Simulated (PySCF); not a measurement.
NICS in rings of unrelated molecules.

NICS = −σ at a ghost point: NICS(0) at the centroid of the ring atoms, NICS(1) 1 Å to either side along the normal of their mean plane, zz for the tensor component along that normal. Level: GIAO PBE0/pcSseg-1 (PySCF, non-relativistic, gas phase) on the GFN2-xTB geometries, one conformer each. Atom numbers follow the mapped SMILES.

Question: Order these rings by mean NICS(1)zz, lowest (most negative) first (ppm).
A. ring P4–C5–C6–C8 in `[CH2:1]=[C:2]([CH3:3])[P:4]1[CH2:5][CH:6]([SiH3:7])[CH2:8]1`
B. ring C3–N4–C5 in `[N:1]#[C:2][C:3]1=[N:4][C@@H:5]1[C:6]([F:7])([F:8])[F:9]`
C. ring C2–C3–C7–C8–C9 in `[CH3:1][C:2]1=[C:3]2[SiH2:4][O:5][SiH2:6][C@H:7]2[CH2:8][CH2:9]1`
D. ring C2–C3–C4–C5 in `[CH3:1][C:2]1=[CH:3][CH2:4][C:5]1=[O:6]`
E. ring C3–C4–S5–C6–N8 in `[CH2:1]=[CH:2][c:3]1[cH:4][s:5][c:6]([CH3:7])[n+:8]1[CH3:9]` (charge +1)
F. ring C2–O3–C4–C5–O6 in `[CH3:1][C+:2]1[O:3][CH2:4][CH2:5][O:6]1` (charge +1)
G. ring C5–C6–N7–S8–C9 in `[CH3:1][C@H:2]([Cl:3])[CH2:4][c:5]1[cH:6][n:7][s:8][cH:9]1`

Answer: G (-29.8), E (-23.0), B (-21.0), F (-5.7), C (-1.1), D (0.9), A (9.3).

| SMILES | ring | NICS(0) | NICS(1) | NICS(1)zz | HOMA | rms pucker (Å) | ring atoms with four or more neighbours |
| --- | --- | --- | --- | --- | --- | --- | --- |
| C[C@H](Cl)Cc1cnsc1 | 5-membered ring with N and S; formal bonds all aromatic | -13.0 | -12.1 | -29.8 | – | 0.00 | 0 |
| C=Cc1csc(C)[n+]1C | 5-membered ring with N and S; formal bonds all aromatic | -12.0 | -10.3 | -23.0 | 0.89 | 0.00 | 0 |
| N#CC1=N[C@@H]1C(F)(F)F | 3-membered ring with N; formal bonds 1 double, 2 single | -33.5 | -10.0 | -21.0 | – | 0.00 | 1 |
| C[C+]1OCCO1 | 5-membered ring with 2 O; formal bonds all single | -5.9 | -2.8 | -5.7 | – | 0.00 | 2 |
| CC1=C2[SiH2]O[SiH2][C@H]2CC1 | 5-membered carbocycle; formal bonds 1 double, 4 single | -1.1 | -2.9 | -1.1 | – | 0.12 | 3 |
| CC1=CCC1=O | 4-membered carbocycle; formal bonds 1 double, 3 single | 5.9 | -2.4 | 0.9 | – | 0.00 | 1 |
| C=C(C)P1CC([SiH3])C1 | 4-membered ring with P; formal bonds all single | 3.4 | 0.2 | 9.3 | – | 0.13 | 3 |

NICS(0) gives another order. The isotropic NICS(1) gives another order. HOMA uses Krygowski's 1993 parameters; it is left out where a ring has a four-coordinate atom, a triple bond, no multiple bond or a kind of bond without parameters. NICS(1) and NICS(1)zz are means over the two faces.

Cost: 7 timed runs behind this (PBE0/pcSseg-1 NMR shielding; inputs of 10 to 21 atoms) took 9.2 s to 2.6 min of wall time each (median 44 s), on one thread of various Arm Neoverse and Intel Xeon processors (where recorded). Some machines were shared with other jobs, which can slow a run.
